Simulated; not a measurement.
Reactions of `CB(Cl)CF`.

Calculated with an electronic-structure code (gas phase, PBE0-D4/def2-TZVP geometries, no zero-point term in ΔE). CCSD(T)/CBS adds triple-zeta CCSD(T) − MP2 to the extrapolated MP2 energy (def2 sets, frozen cores). This one scheme is used for every species. Functionals use def2-TZVPP. B3LYP here is the variant with VWN-RPA as its local correlation; programs differ in this. def2 core potentials past Kr. For I outer-core shells are correlated without core-valence functions, which leaves a few kJ/mol of doubt a bond. Each species was taken in one conformer, which may not be the lowest.

```
                                                       reaction  ωB97X-V (kJ/mol)  ωB97M-V (kJ/mol)  B3LYP-D4 (kJ/mol)  MP2/CBS(def2) (kJ/mol)  CCSD(T)/CBS(def2) (kJ/mol)
                        `CB(Cl)CF` + `FCI` → `CC(F)I` + `FCBCl`                38                39                 39                      36                          36
      `CB(Cl)CF` + `OB(F)O[SiH3]` → `CB(Cl)O[SiH3]` + `OB(F)CF`               -14               -14                -14                     -14                         -14
`CB(Cl)CF` + `OC(O)(O)O[SiH3]` → `FCB(Cl)O[SiH3]` + `CC(O)(O)O`              -110              -111               -116                    -124                        -120
                       `CB(Cl)CF` + H₂ → `CBCl` + fluoromethane               -14               -12                -15                     -12                         -15
                            `CB(Cl)CF` + NH₃ → `CB(Cl)CN` + H–F                -5                -7                 -4                     -25                         -17
                        `CB(Cl)CF` + `CCI` → `CBCl` + `CC(I)CF`                32                33                 34                      27                          29
     `CB(Cl)CF` + `[NH2][AlH][OH]` → `C[NH][AlH][OH]` + `FCBCl`               102               106                100                     110                         105
                `CB(Cl)CF` + `N[SiH2]F` → `FCN[SiH2]F` + `CBCl`                40                43                 40                      44                          43
                    `CB(Cl)CF` + `N=CCl` → `FC/N=C/Cl` + `CBCl`                30                34                 30                      33                          33
               `CB(Cl)CF` + CH₃NH₂ → `CB(Cl)CN` + fluoromethane                 0                -1                 -1                      -6                          -3
```

Largest T1 diagnostic: 0.012, for `OB(F)CF`.

Wall-clock times of runs on species here (2 to 12 atoms): PBE0-D4/def2-TZVPP single point (25 runs), 0.05 to 6 s each; B3LYP-D4/def2-TZVPP single point (25 runs), 0.1 s to 2.3 min each; B97M-V/def2-TZVPP single point (19 runs), 0.15 to 19 s each; wB97M-V/def2-TZVPP single point (25 runs), 0.15 to 25 s each; CCSD(T)/def2-TZVPP single point (25 runs), 0.1 s to 5.7 min each; PBE0-D4/def2-TZVP vibrational analysis (19 runs), 0.15 s to 4.2 min each. They ran on 2 to 4 threads of various AMD EPYC, Arm Neoverse and Intel Xeon processors (where recorded). Some hosts were shared with other jobs. The program was a development build.
